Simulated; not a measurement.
Species: Nd0.25+. Configuration: [Xe] 4f4.25 6s1.5 (fractional occupations, a model configuration).

All-electron calculation, Dirac Kohn-Sham, PBE, spin-unpolarised, spherical densities, finite nucleus; open shells are shared between the two j in proportion to 2j + 1; Fermi nuclear charge, rms radius 4.9123 fm. Program: a radial shooting solver on a logarithmic mesh with Libxc functionals.

Energy parts (hartree):
| part | energy |
|---|---|
| total | -9629.2931 |
| kinetic | 10383.3564 |
| electron-nucleus | -23527.0079 |
| Hartree | 3737.5000 |
| exchange-correlation | -223.1417 |

Orbitals (lengths in bohr, moments of r in powers of bohr):
1s1/2: occ. 2; eigenvalue (hartree) -1593.351; <r^4> 1.527e-06
2s1/2: occ. 2; eigenvalue (hartree) -257.5965; <r^4> 0.0002480
2p1/2: occ. 2; eigenvalue (hartree) -243.7122; <r^4> 0.0001551
2p3/2: occ. 4; eigenvalue (hartree) -224.6001; <r^4> 0.0001966
3s1/2: occ. 2; eigenvalue (hartree) -55.87416; <r^4> 0.009927
3p1/2: occ. 2; eigenvalue (hartree) -49.94278; <r^4> 0.009162
3p3/2: occ. 4; eigenvalue (hartree) -46.12724; <r^4> 0.01095
3d3/2: occ. 4; eigenvalue (hartree) -35.79590; <r^4> 0.008216
3d5/2: occ. 6; eigenvalue (hartree) -34.97110; <r^4> 0.008685
4s1/2: occ. 2; eigenvalue (hartree) -11.10201; <r^4> 0.2528
4p1/2: occ. 2; eigenvalue (hartree) -8.86360; <r^4> 0.2942
4p3/2: occ. 4; eigenvalue (hartree) -8.03715; <r^4> 0.3510
4d3/2: occ. 4; eigenvalue (hartree) -4.35899; <r^4> 0.5360
4d5/2: occ. 6; eigenvalue (hartree) -4.21311; <r^4> 0.5679
5s1/2: occ. 2; eigenvalue (hartree) -1.49628; <r^4> 9.056
5p1/2: occ. 2; eigenvalue (hartree) -0.90508; <r^4> 16.06
5p3/2: occ. 4; eigenvalue (hartree) -0.79605; <r^4> 20.15
6s1/2: occ. 1.5; eigenvalue (hartree) -0.16059; <r^4> 754.7
4f5/2: occ. 1.82143; eigenvalue (hartree) -0.07325; <r^4> 21.66
4f7/2: occ. 2.42857; eigenvalue (hartree) -0.05897; <r^4> 28.77

The highest occupied level is 4f7/2 at -1.605 eV. The density falls to 0.001 e/bohr^3 at r = 5.10 bohr. The electron density at the nucleus is 4.536e+05 e/bohr^3. Summed over all electrons, <r^2> = 78.63 bohr^2, which gives a Langevin (diamagnetic) susceptibility term of -62.3 x 10^-6 cm^3/mol.

The run behind this needed 0.16 s on one thread (processor not recorded).
